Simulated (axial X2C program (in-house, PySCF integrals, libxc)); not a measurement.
# Ionising HAt

Calculated with an axial X2C code built on PySCF integrals, spin-free (one-electron X2C) or two-component (2c: spin–orbit coupling with atomic mean-field Coulomb and Gaunt terms, which also bring small scalar terms), in Dyall basis sets with cores contracted in-house; open shells are unrestricted.

Basis sets: At dyall-cv3z, H dyall-v3z. Frozen shells (counts by l): HAt At 5s4p3d1f, H none, 8 electrons correlated; HAt⁺ At 5s4p3d1f, H none, 7 electrons correlated. Where the outer core of a metal is frozen, bonds come out longer and ionisation energies lower.

```json
{"Hamiltonian": "spin-free", "level": "HF", "HAt state": "M_S = 0, Λ = 0", "Re (Å)": "1.683", "ωe (cm⁻¹)": "2281.0", "De (eV)": "1.97"}
{"Hamiltonian": "spin-free", "level": "PBE0", "HAt state": "M_S = 0, Λ = 0", "Re (Å)": "1.697", "ωe (cm⁻¹)": "2178.6", "De (eV)": "3.07"}
{"Hamiltonian": "spin-free", "level": "MP2", "HAt state": "M_S = 0, Λ = 0", "Re (Å)": "1.691", "ωe (cm⁻¹)": "2228.9", "De (eV)": "2.96"}
{"Hamiltonian": "2c", "level": "PBE0", "HAt state": "Ω = 0", "Re (Å)": "1.729", "ωe (cm⁻¹)": "2008.4", "De (eV)": "2.37"}
```

Adiabatic ionisation energy (minimum to minimum, no zero-point term) and constants of HAt⁺:

```tsv
Hamiltonian	level	HAt⁺ state	IE (eV)	Re (Å)	ωe (cm⁻¹)	De (eV)	fragments
spin-free	HF	M_S = 1/2, Λ = 1	9.22	1.699	2204.2	1.72	At+ + H
spin-free	PBE0	M_S = 1/2, Λ = 1	10.07	1.717	2100.8	2.96	At+ + H
spin-free	MP2	M_S = 1/2, Λ = 1	9.92	1.708	2170.0	2.70	At+ + H
2c	PBE0	Ω = 3/2	9.12	1.745	1969.4	n/a	At+ + H
```

Q: Add the zero-point terms to the ionisation energy at PBE0, 2c, and say whether the electron removed was bonding.

A: IE0 = IE + (ωe⁺ − ωe)/2 = 9.12 + (-0.002) = 9.12 eV. Re changes by 0.016 Å, so the electron was nearly non-bonding.

Each entry is the lowest single determinant of a limited PBE0 search at one distance. De goes to single-determinant-based atoms at the same level (for ions the charge split of lowest energy) and is withheld (n/a) where an atom does not fit its ground term or J level. Main or longest-lived isotopes. One determinant is a doubtful description, or other states lie close, for HAt⁺; these need not be ground states, and all values refer to the states named. The functionals have no current term, which raises determinants with orbital currents.

Run times: 8 timed runs behind this (inputs of 2 atoms) took 1.2 to 5.2 s of wall time each (median 2.7 s), on one thread of Arm Neoverse V1. The hosts were shared with other jobs.
